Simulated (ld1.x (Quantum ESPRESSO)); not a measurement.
LDA (PZ) TM dataset for N, scalar-relativistic all-electron reference.

Input for ld1.x (Quantum ESPRESSO) 7.5:

```
&input
   title='N', zed=7., rel=1, dft='PZ', iswitch=3,
   config='[He] 2s2 2p3',
   nld=2, rlderiv=2.25, eminld=-3.0, emaxld=5.0, deld=0.02
 /
 &inputp
   pseudotype=2, tm=.true., lloc=0,
   nlcc=.true., new_core_ps=.true., rcore=0.30,
   file_pseudopw='N.UPF', file_wfcaegen='ae.wfc', file_wfcncgen='nc.wfc', file_beta='beta', file_chi='chi'
 /
2
2P  2  1   3.00   0.00  2.05  2.05  0.0
2S  1  0   2.00   0.00  0.35  0.35  0.0
 &test
   configts(1)='2s2 2p3'
 /
```

Command:

```bash
ld1.x < N.in > N.out
```

The program printed (shortened: banner, matrices, multipoles, cross overlaps and the repeated all-electron block are left out):

```
[... start of the log left out ...]
     s(1S/1S) =  1.000000  <r> =   0.2312  <r2> =    0.0723  r(max) =   0.1483
     s(2S/2S) =  1.000000  <r> =   1.3292  <r2> =    2.1490  r(max) =   1.0167
     s(2P/2P) =  1.000000  <r> =   1.4815  <r2> =    2.9062  r(max) =   0.9671

     ------------------------ End of All-electron run ------------------------

     --------------------- Generating NC pseudopotential ---------------------

      Generating local pot.: lloc=0, matching radius rcloc =   0.3500

      Computing core charge for nlcc:

       r > 0.30 : true rho core
      Core charge pseudized with two Bessel functions
      Integrated core pseudo-charge :   1.69

      Wfc   2P  rcut= 2.073  Using Troullier-Martins method

       Warning: n=1, l=0 expected 0 nodes, found 1
       Setting wfc to zero for this iteration
       (This warning will only be printed once per wavefunction)

       Warning: n=2, l=1 expected 0 nodes, found 1
       Setting wfc to zero for this iteration
       (This warning will only be printed once per wavefunction)

     ------------------- End of pseudopotential generation -------------------

     Computing logarithmic derivative in   2.24872

 %%%%%%%%%%%%%%%%%%%%%%%%%%%%%%%%%%%%%%%%%%%%%%%%%%%%%%%%%%%%%%%%%%%%%%%%%%%%%%
     Error in routine run_pseudo (1):
     Errors in PS-KS equation
 %%%%%%%%%%%%%%%%%%%%%%%%%%%%%%%%%%%%%%%%%%%%%%%%%%%%%%%%%%%%%%%%%%%%%%%%%%%%%%

     stopping ...
```

The run stopped because the pseudo-atom solver did not find the valence states with the expected number of nodes, which is the usual sign of a ghost state.

The run took about 0.51 s on one core of a shared server CPU.
